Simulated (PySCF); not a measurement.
These compounds are isomers of formula C₇H₆FNSi.

A. SMILES N#C/C=C1C=C/C(=C\F)[SiH2]/1
B. SMILES N#C[SiH2]/C=C1C=CC/1=C\F
C. `InChI=1S/C7H6FNSi/c8-6-1-3-7(4-2-6)10-5-9/h1-4H,10H2`
D. SMILES F/C=C1\C(=C/[SiH2]C#N)C=C1

Spectrum 1. ¹³C{¹H} NMR (computed): δ 162.7 (C), 152.8 (CH), 152.6 (CH), 144.1 (CH), 132.5 (C), 125.4 (C), 108.5 (CH).

Spectrum 2. ¹³C{¹H} NMR (computed): δ 175.6 (C), 143.9 (CH), 126.7 (C), 123.5 (C), 122.0 (CH).

Spectrum 3. ¹³C{¹H} NMR (computed): δ 170.2 (C), 162.2 (CH), 148.8 (CH), 144.7 (CH), 125.2 (C), 119.8 (C), 110.9 (CH).

Spectrum 4. ¹³C{¹H} NMR (computed): δ 168.2 (C), 157.1 (CH), 150.7 (CH), 147.5 (CH), 131.2 (C), 124.1 (C), 99.3 (CH).

PySCF 2.14 calculation with coordinates at the GFN2-xTB level and NMR shieldings at PBE0/pcSseg-1/GIAO; a single conformation, relativity neglected, gas phase, equivalent nuclei averaged.

Shifts are taken against calculated references (same method and geometry level): ¹³C against TMS. Splittings of carbon signals by F and P are missing where no couplings were computed. Shifts are as computed. Against solution values, carbons near 30 ppm lie about +3 ppm off and those near 130 ppm about +5 ppm. Of 1309 compounds with measured shifts, 239 miss one by over three times the rms of a fit or turn the order of signals round; such compounds aren't used in these exercises.

Task: Match each spectrum to its structure.

Result: 1–D, 2–C, 3–A, 4–B.

- Spectrum 1 (D): 7 ¹³C signals; δC 162.7 is a fully substituted alkene carbon; δC 152.8 is an alkene CH.
- Spectrum 2 (C): 5 ¹³C signals; δC 175.6 is an aromatic carbon bearing fluorine; δC 123.5 is a nitrile carbon.
- Spectrum 3 (A): 7 ¹³C signals; δC 162.2 is an alkene CH; δC 148.8 is an alkene CH.
- Spectrum 4 (B): 7 ¹³C signals; δC 157.1 is an alkene CH; δC 150.7 is an alkene CH.

Timing: 4 timed runs behind this (PBE0/pcSseg-1 NMR shielding; inputs of 16 atoms) took 70 to 86 s of wall time each, on one thread of Arm Neoverse N1. The hosts were shared, so the times are rough.
